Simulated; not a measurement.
Numerical settings for neutral protactinium, [Rn] 5f2 6d1 7s2. Calculated with a radial shooting solver on a logarithmic mesh with Libxc functionals: Dirac Kohn-Sham, BLYP, spin-unpolarised, spherical densities, point nucleus; open shells fill j = l - 1/2 first. The defaults (mesh step 0.008 in ln r, mesh end at 40 bohr or more with all orbitals vanishing there, Anderson mixing 0.5 over 9 steps, residual threshold near 1e-9 with the energy settled to 1e-9 hartree or 1e-11 of itself, here a cap of 59 iterations) give E = -27303.330 hartree and 5f5/2 at -2.142 eV in 14 iterations. Run on one thread of a shared host, so times are rough (Arm Neoverse V1): 0.24 s of CPU time, 0.24 s wall, 14 iterations on 2728 mesh points. Changes against that run (0 stands for a change within the tolerance of the run):

setting,iterations,converged,E (mhartree),e(5f5/2) (meV),CPU (s)
mesh step in ln r 0.012,14,yes,0,0,0.16
mesh step in ln r 0.03,14,yes,+0.0221,-0.00319,0.08
mesh step in ln r 0.2,4,no,diverged,-,0.01
mesh end (bohr) 12,14,yes,+0.462,+40.4,0.23
mesh end (bohr) 1,14,level above zero,+5.88e+05,+6.18e+05,0.34
residual threshold 0.001,8,yes,0,-4.49,0.17
residual threshold 1e-05,10,yes,0,-0.215,0.2
mixing 0.05,27,yes,0,0,0.42
"linear mixing, mixing 0.05",59,no,+1.34,-78.9,0.79
"linear mixing, mixing 0.8",59,no,+1.59e+03,-3.36e+04,1.4
mixing history 3,17,yes,0,0,0.26
iteration cap 3,3,no,+24.4,-1.73e+03,0.08

Settled on a wrong energy, with an occupied level pushed above zero by the early mesh end: mesh end (bohr) 1 (+588 hartree). Apart from these: no run marked as converged misses the energy by more than 1 mhartree. A mesh that ends early acts as a hard wall.
